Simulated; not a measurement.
## Molecular dynamics of CO2

Input file:

```yaml
accuracy: low
crystal:
  lattice:
    - [8.08248, 0.0, 0.0]
    - [0.0, 8.08248, 0.0]
    - [0.0, 0.0, 8.08248]
  atoms:
    - { symbol: C, position: [0.15058765, 0.12786177, 0.92077611] }
    - { symbol: O, position: [0.12172502, 0.11275122, 1.06203375] }
    - { symbol: O, position: [0.18021488, 0.14301477, 0.77968957] }
    - { symbol: C, position: [0.49003068, 0.9250908, 0.68880932] }
    - { symbol: O, position: [0.49749011, 0.85553719, 0.81568028] }
    - { symbol: O, position: [0.48283297, 0.99510825, 0.56211652] }
    - { symbol: C, position: [1.02203167, 0.62565997, 0.76675782] }
    - { symbol: O, position: [1.08692368, 0.74647726, 0.81335052] }
    - { symbol: O, position: [0.95674164, 0.50479824, 0.72049826] }
    - { symbol: C, position: [0.51126441, 0.48666517, -0.00231484] }
    - { symbol: O, position: [0.64170743, 0.51922603, 0.05395744] }
    - { symbol: O, position: [0.38166452, 0.45323093, -0.05957342] }
    - { symbol: C, position: [0.91223218, 0.35305109, 0.34423884] }
    - { symbol: O, position: [0.81123861, 0.25905665, 0.38785901] }
    - { symbol: O, position: [1.01341754, 0.44748506, 0.30069445] }
    - { symbol: C, position: [0.38034853, 0.40744754, 0.43613392] }
    - { symbol: O, position: [0.35638365, 0.50086228, 0.54462329] }
    - { symbol: O, position: [0.40483964, 0.31526606, 0.32709611] }
    - { symbol: C, position: [0.24642679, 0.81864408, 0.3088407] }
    - { symbol: O, position: [0.13640322, 0.86266986, 0.3918649] }
    - { symbol: O, position: [0.35690029, 0.77306726, 0.2267688] }
    - { symbol: C, position: [0.77014233, 0.80654641, 0.29570228] }
    - { symbol: O, position: [0.74404629, 0.73683853, 0.42046509] }
    - { symbol: O, position: [0.79598449, 0.87519448, 0.17086979] }
basis:
  ecutwfc: 420.0
kpoints:
  mp_grid: { grid: [1, 1, 1] }
hamiltonian:
  xc: pbe
  dispersion: d3bj
scf:
  occupations: { method: fermi_dirac, width: 0.02 }
  lower_state_search: "off"
md:
  timestep: 1.5
  n_steps: 270
  ensemble: nvt_langevin
  temperature: 1500.0
  initial_velocities: maxwell_boltzmann
  seed: 400288
  friction: 0.02
```

Launched with:

```bash
$ dft run input.yaml --threads 1 --pin off --max-ram 3072MiB --backend cpu --events-out ev --progress --plain --runs-dir out
```

It starts from a partly relaxed structure (largest force component 0.65 eV/Å).

Output, in part (step lines):

```
md step     0: t =     0.00 fs  T =  1437.5 K  F+E_penalty+E_count = -11080.21005226 eV  E_kin = 4.459470 eV  (9 SCF iters)
md step     1: t =     1.50 fs  T =  1359.0 K  F+E_penalty+E_count = -11080.05545067 eV  E_kin = 4.215817 eV  (9 SCF iters)
md step     2: t =     3.00 fs  T =  1167.4 K  F+E_penalty+E_count = -11079.74863507 eV  E_kin = 3.621612 eV  (9 SCF iters)
md step     3: t =     4.50 fs  T =  1193.3 K  F+E_penalty+E_count = -11079.49392745 eV  E_kin = 3.701972 eV  (9 SCF iters)
md step     4: t =     6.00 fs  T =  1098.9 K  F+E_penalty+E_count = -11079.31040880 eV  E_kin = 3.409053 eV  (9 SCF iters)
md step     5: t =     7.50 fs  T =  1015.6 K  F+E_penalty+E_count = -11079.18714270 eV  E_kin = 3.150679 eV  (8 SCF iters)
md step     6: t =     9.00 fs  T =   929.7 K  F+E_penalty+E_count = -11079.11845613 eV  E_kin = 2.884095 eV  (8 SCF iters)
md step     7: t =    10.50 fs  T =   951.3 K  F+E_penalty+E_count = -11079.10239822 eV  E_kin = 2.951191 eV  (8 SCF iters)
[... lines left out ...]
md step   270: t =   405.00 fs  T =  1447.6 K  F+E_penalty+E_count = -11077.59301637 eV  E_kin = 4.490922 eV  (11 SCF iters)
```

The steps, from the saved trajectory:

| time (fs) | T (K) | potential energy less start (eV) |
| --- | --- | --- |
| 0.0 | 1438 | 0.000 |
| 13.5 | 859 | 1.058 |
| 27.0 | 1071 | 1.288 |
| 40.5 | 1047 | 2.119 |
| 54.0 | 1454 | 1.725 |
| 67.5 | 796 | 2.954 |
| 81.0 | 1240 | 1.625 |
| 94.5 | 1225 | 2.132 |
| 108.0 | 1409 | 2.228 |
| 121.5 | 1422 | 2.679 |
| 135.0 | 1057 | 3.592 |
| 148.5 | 1663 | 2.265 |
| 162.0 | 1025 | 4.637 |
| 175.5 | 1689 | 2.896 |
| 189.0 | 1350 | 3.810 |
| 202.5 | 1801 | 2.790 |
| 216.0 | 1315 | 2.643 |
| 229.5 | 1266 | 2.917 |
| 243.0 | 1668 | 2.396 |
| 256.5 | 1394 | 3.052 |
| 270.0 | 1595 | 3.175 |
| 283.5 | 1805 | 3.303 |
| 297.0 | 1459 | 3.324 |
| 310.5 | 1703 | 3.108 |
| 324.0 | 1639 | 2.510 |
| 337.5 | 1387 | 2.672 |
| 351.0 | 1696 | 2.699 |
| 364.5 | 1517 | 3.702 |
| 378.0 | 1467 | 3.493 |
| 391.5 | 1569 | 2.608 |
| 405.0 | 1448 | 2.617 |

The run went to its last step. A run of 0.41 ps of so small a system gives no equilibrium averages. Limits of this set-up: coarse k mesh, low accuracy level.

Mean squared displacements from the first frame to the last, about the centre of mass: C 1.12 Å², O 2.70 Å².

Last frame:

```xyz
24
Lattice="8.0825 0.0000 0.0000 0.0000 8.0825 0.0000 0.0000 0.0000 8.0825" Properties=species:S:1:pos:R:3
C 1.344 1.452 7.612
O 0.494 2.200 7.491
O 2.136 0.571 7.615
C 3.770 7.319 5.273
O 4.408 6.495 5.806
O 3.301 8.292 4.959
C 7.846 5.885 6.915
O 8.869 6.490 6.848
O 6.897 5.186 6.813
C 4.253 3.909 0.304
O 4.521 2.830 0.081
O 3.998 5.024 0.403
C 7.303 1.444 4.603
O 7.088 0.325 4.973
O 7.569 2.503 4.048
C 3.660 3.250 4.394
O 4.290 2.482 5.107
O 3.316 3.762 3.373
C 1.292 6.052 2.697
O 1.122 5.225 3.527
O 1.373 6.894 1.874
C 6.173 7.310 1.708
O 7.056 6.808 2.285
O 5.634 8.076 0.967
```

Run time: 15 min on 1 thread of Arm Neoverse V2, with other jobs on the host, peak memory 0.59 GiB.
